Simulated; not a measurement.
Two isomers of CH5FOSSi: A = `OC[SiH](F)S`, B = `C[Si](O)(F)S`.

Gas-phase electronic energies from the program, PBE0-D4/def2-TZVP geometries. CCSD(T)/CBS adds triple-zeta CCSD(T) − MP2 to the extrapolated MP2 energy (def2 sets, frozen cores). Functionals use def2-TZVPP. B3LYP here is the variant with VWN-RPA as its local correlation; programs differ in this. One conformer a species, not always the lowest.

A:

```xyz
10

O    -0.651    0.097    1.545
C     0.383   -0.535    0.795
Si    0.206   -0.128   -1.032
F    -1.193   -0.783   -1.474
S     0.177    1.972   -1.278
H    -1.490   -0.301    1.297
H     1.330   -0.143    1.174
H     0.398   -1.621    0.962
H     1.255   -0.690   -1.913
H    -0.415    2.132   -0.077
```

B:

Z-matrix (Å, degrees):
```
C
Si 1 1.845
H 1 1.093 2 110.3
H 1 1.092 2 110.8 3 -119.6
H 1 1.092 2 110.6 3 120.0
O 2 1.635 1 114.6 3 -63.4
F 2 1.602 1 107.9 3 54.7
S 2 2.118 1 108.8 3 175.5
H 6 0.959 2 117.2 1 92.3
H 8 1.344 2 93.4 1 166.8
```

Which isomer does CCSD(T)/CBS put lower? Give the gap. (An estimate is asked.)

Computed: B, by 229.9 kJ/mol.

Give E(B) − E(A) in kJ/mol with HF/def2-TZVPP, PBE0-D4, CCSD(T)/def2-TZVPP, B3LYP, MP2/def2-TZVPP, CCSD/def2-TZVPP, r2SCAN-D4. (Best estimate.)

The program gave: HF/def2-TZVPP -234.5, PBE0-D4 -220.4, CCSD(T)/def2-TZVPP -227.4, B3LYP -221.7, MP2/def2-TZVPP -236.0, CCSD/def2-TZVPP -229.3, r2SCAN-D4 -228.6. None reverses the order clearly.

Largest T1 diagnostic: 0.012.

From PBE to PBE0 (25 % exact exchange), in def2-TZVPP and without D4, E(B) − E(A) moves by −9.2 kJ/mol.

Wall-clock times of runs on species here (10 atoms): PBE0-D4/def2-TZVPP single point (2 runs), 2.9 to 3.1 s each; r2SCAN-D4/def2-TZVPP single point (2 runs), 4.6 to 4.8 s each; PBE0-D4/def2-TZVP relaxation (2 runs), 33 to 36 s each; PBE0-D4/def2-TZVP vibrational analysis, 2.2 min; CCSD(T)/def2-TZVPP single point (2 runs), 2.3 to 2.5 min each. They ran on 4 threads of Arm Neoverse V1 or Arm Neoverse V2. The hosts were shared, so the times are rough. The program was a development build.
